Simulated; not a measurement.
Reactions of `[AlH2][O][SiH3]`.

Calculated with an electronic-structure code (gas phase, PBE0-D4/def2-TZVP geometries, no zero-point term in ΔE). CCSD(T)/CBS adds triple-zeta CCSD(T) − MP2 to the extrapolated MP2 energy (def2 sets, frozen cores). This one scheme is used for every species. Double bonds are as drawn, so ΔE can hold a change between cis and trans. DFT in def2-TZVPP. For Ge, Se outer-core shells are correlated without core-valence functions, which leaves a few kJ/mol of doubt a bond. Scalar relativity is left out up to krypton. Each species was taken in one conformer, which may not be the lowest. Close contacts that the SMILES don't draw, and that count in the energies: Cl···Al 2.51 Å in `F[SiH]([AlH2])[AlH][Cl]`.

```tsv
reaction	ωB97M-V (kcal/mol)	PBE0-D4 (kcal/mol)	B2PLYP (kcal/mol)	PBE-D4 (kcal/mol)	CCSD(T)/CBS(def2) (kcal/mol)
`[AlH2][O][SiH3]` + `F[SiH2][AlH][Cl]` → `F[SiH]([AlH2])[AlH][Cl]` + silanol	33.2	28.1	37.1	25.5	34.0
`[AlH2][O][SiH3]` + `C/N=C/[SeH]` → `[AlH2]/[N]=C\[SeH]` + `CO[SiH3]`	24.3	23.1	24.0	21.3	25.3
`[AlH2][O][SiH3]` + `C/N=C\N` → `C/N=C/N[SiH3]` + `[OH][AlH2]`	10.3	9.7	11.3	8.6	10.5
`[AlH2][O][SiH3]` + `F/C=C\S` → `F/C=C/[S][AlH2]` + silanol	13.3	10.9	16.6	10.4	14.1
`[AlH2][O][SiH3]` + `F[Si@H]1[O][Ge@H]1[SiH3]` → `[SiH3][O][AlH][SiH3]` + `F[SiH]1[O][GeH2]1`	5.3	3.7	4.9	3.6	4.9
`[AlH2][O][SiH3]` + `B[CH2][GeH3]` → `B[CH]([SiH3])[GeH3]` + `[OH][AlH2]`	22.7	21.1	25.3	19.7	22.5
`[AlH2][O][SiH3]` + `CC(C)S` → `[AlH2][O][SiH2]S` + propane	-27.1	-27.8	-27.1	-27.4	-26.8
`[AlH2][O][SiH3]` + `[OH][Ge][Cl]` → `[SiH3][O][Ge][Cl]` + `[OH][AlH2]`	3.0	3.0	3.4	2.5	2.6
`[AlH2][O][SiH3]` → `[OH][AlH2]` + `[SiH2]`	80.7	82.7	81.9	79.1	82.0
`[AlH2][O][SiH3]` + `BNC=C` → `BN([SiH3])C=C` + `[OH][AlH2]`	18.3	17.9	20.1	16.9	17.8
```

Largest T1 diagnostic: 0.015, for `F[Si@H]1[O][Ge@H]1[SiH3]`.

Wall-clock times of runs on species here (3 to 13 atoms): PBE-D4/def2-TZVPP single point (25 runs), 0.3 to 3.7 s each on 2 to 4 threads, plus one NVIDIA H100 GPU for one of the runs; PBE0-D4/def2-TZVP vibrational analysis (19 runs), 0.9 s to 3 min each on 2 to 4 threads, plus one NVIDIA H100 GPU for one of the runs. They ran on various AMD EPYC, Arm Neoverse and Intel Xeon processors (where recorded). Some hosts and some GPUs were shared, and the program was a development build.
